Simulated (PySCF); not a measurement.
Al2(mu-Br)2(OH)4 (Al₂Br₂H₄O₄), SMILES [OH][Al]([OH])[Br].[OH][Al]([OH])[Br] (of the two monomers; the molecule is their bridged dimer), neutral, multiplicity 1.

Geometry: PBE0-D3(BJ)/def2-SVP. The isomer is the one that the SMILES or the coordinates give; other isomers of the formula were not compared. The values are those of a single conformer.

All values below come from C-PCM-M06-2X/def2-SVP in PySCF 2.14.0.

The values are the electrostatic part of the solvation free energy, E(continuum) − E(gas) at the gas-phase geometry, in a cavity of scaled van der Waals radii (PySCF's table); cavitation and dispersion terms are not included. A continuum can't describe solvent molecules that bind to the metal. In vacuum the orbital gap is 10.60 eV. The dipole moment in vacuum is 2.61 D.

Task: Estimate the values in water (ε = 78.36), acetonitrile (ε = 35.69), benzene (ε = 2.27). (An estimate is asked for; the answer gives what the named calculation found.)

Result: 
```tsv
solvent	ε	ΔG(elec) (kcal/mol)	dipole (D)	gap (eV)
water	78.36	-15.0	3.48	10.71
acetonitrile	35.69	-14.7	3.46	10.71
benzene	2.27	-8.1	3.04	10.67
```
